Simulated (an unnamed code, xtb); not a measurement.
One start, two levels: H8Si5, drawn as [Si]1[SiH2][SiH2][SiH2][SiH2]1.

```xyz
13

Si    -1.5207     1.4644     0.8891
Si    -1.1201    -0.6205     1.5705
Si     0.8408    -1.1779     0.6569
Si     1.1548     0.2035    -1.0740
Si    -0.6339     1.5393    -1.1552
H     -2.1631    -1.5056     1.0316
H     -1.0715    -0.7063     3.0374
H      0.8148    -2.5775     0.2080
H      1.9159    -0.9712     1.6380
H      2.3588     1.0113    -0.8313
H      1.2853    -0.5527    -2.3278
H     -1.5995     0.9815    -2.1133
H     -0.2616     2.9113    -1.5299
```
Charge 0, spin multiplicity 1.

With GFN2-xTB as run in xtb the first stationary point (minimum) lies 13.8 kcal/mol below the start; the intended bonds are there; point group C2.

**Question.** What does B3LYP (VWN5)/def2-TZVP, restricted as run in the unnamed code give from the same start?

**Answer.** The same connectivity: the first stationary point (very flat minimum (lowest mode 6i cm⁻¹; its symmetry is not resolved)) lies 19.3 kcal/mol below the start; the intended bonds are there; point group Cs.
Bond lengths (Å): Si1–Si2 2.403, Si1–Si5 2.403, Si2–Si3 2.365, Si2–H6 1.495, Si2–H7 1.487, Si3–Si4 2.366, Si3–H8 1.486, Si3–H9 1.487, Si4–Si5 2.365, Si4–H10 1.487, Si4–H11 1.486, Si5–H12 1.495, Si5–H13 1.487; angles (°): Si2–Si1–Si5 90.3, Si1–Si2–Si3 111.5, Si1–Si2–H6 103.5, Si1–Si2–H7 113.7, Si3–Si2–H6 107.4, Si3–Si2–H7 113.0, H6–Si2–H7 106.9, Si2–Si3–Si4 102.7, Si2–Si3–H8 112.9, Si2–Si3–H9 109.9, Si4–Si3–H8 113.3, Si4–Si3–H9 109.9, H8–Si3–H9 108.0, Si3–Si4–Si5 102.7 (the first ones only). B3LYP (VWN5): Another start of this set ends 3.72 kcal/mol lower at this level ([SiH3][Si@@H]1[SiH]=[SiH][SiH2]1; C1). Bonds are judged by distance (1.2 times the sum of covalent radii, 1.32 for bridging hydrogen, 1.5 where pieces are held stiffly; atoms across a flat four-ring of two O, N, S or halogen bridges, and doubly bridged s-block atoms, are not joined).
